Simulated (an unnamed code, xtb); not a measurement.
C5H10BFO: 6 structures ranked

6 gas-phase structures of C5H10BFO, from a drawn sample of its isomers (lower ones may exist). Each was relaxed with GFN2-xTB; where two conformers were screened, the lower at r2SCAN-D4/def2-SVP//GFN2-xTB is listed:

A. `F[C@@H]1CCBOCC1`, a singlet
B. `BO/C=C(/C)CCF`, a singlet
C. `COB1CC[C@H](F)C1`, a singlet
D. `CC(C)OB/C=C\F`, a singlet
E. `COB[C@@H]1CC[C@H]1F`, a singlet
F. `C[C@@H]1CO[C@@H](BF)C1`, a singlet

Question: Make a reasoned guess at their ranking by r2SCAN-D4/def2-SVP//GFN2-xTB single-point energy.

Answer: Calculated order at r2SCAN-D4/def2-SVP//GFN2-xTB: C (0.0), A (5.0), F (10.1), D (17.9), E (31.1), B (33.4) kcal/mol.

Energies above the lowest of each column, in kcal/mol; the last columns are at r2SCAN-D4/def2-SVP geometries and were run for some of them only (a dash: not run or not comparable):

```json
{"structure": "C", "GFN2-xTB": "7.4", "HF/STO-3G": "0.0", "r2SCAN-D4/def2-SVP//GFN2-xTB": "0.0", "r2SCAN-D4/def2-SVP": "0.0", "CCSD(T)/def2-SVP + ΔMP2/def2-TZVPP": "0.0"}
{"structure": "A", "GFN2-xTB": "0.0", "HF/STO-3G": "4.9", "r2SCAN-D4/def2-SVP//GFN2-xTB": "5.0", "r2SCAN-D4/def2-SVP": "5.0", "CCSD(T)/def2-SVP + ΔMP2/def2-TZVPP": "4.8"}
{"structure": "F", "GFN2-xTB": "4.1", "HF/STO-3G": "5.3", "r2SCAN-D4/def2-SVP//GFN2-xTB": "10.1", "r2SCAN-D4/def2-SVP": "10.4", "CCSD(T)/def2-SVP + ΔMP2/def2-TZVPP": "7.3"}
{"structure": "D", "GFN2-xTB": "24.0", "HF/STO-3G": "38.4", "r2SCAN-D4/def2-SVP//GFN2-xTB": "17.9", "r2SCAN-D4/def2-SVP": "18.1", "CCSD(T)/def2-SVP + ΔMP2/def2-TZVPP": "–"}
{"structure": "E", "GFN2-xTB": "18.4", "HF/STO-3G": "29.4", "r2SCAN-D4/def2-SVP//GFN2-xTB": "31.1", "r2SCAN-D4/def2-SVP": "–", "CCSD(T)/def2-SVP + ΔMP2/def2-TZVPP": "–"}
{"structure": "B", "GFN2-xTB": "15.6", "HF/STO-3G": "53.0", "r2SCAN-D4/def2-SVP//GFN2-xTB": "33.4", "r2SCAN-D4/def2-SVP": "–", "CCSD(T)/def2-SVP + ΔMP2/def2-TZVPP": "–"}
```

CCSD(T)/def2-SVP + ΔMP2/def2-TZVPP puts C lowest of those it was run on; GFN2-xTB picks A. Flexible structures stand in one conformer each, not always the lowest. Frequencies (GFN2-xTB) were run for A, C, F alone. ΔMP2 is the change of the MP2 energy from the smaller to the larger basis.

Over these structures GFN2-xTB departs from r2SCAN-D4/def2-SVP//GFN2-xTB by 7.6 kcal/mol on average once a common shift is removed. The r2SCAN-D4/def2-SVP//GFN2-xTB energy: about 2.1 s on a shared host (unnamed code, xtb 6.7.1).

Hardware used for the timed run behind this: 4 threads of Arm Neoverse V2. The machine was shared with other jobs.
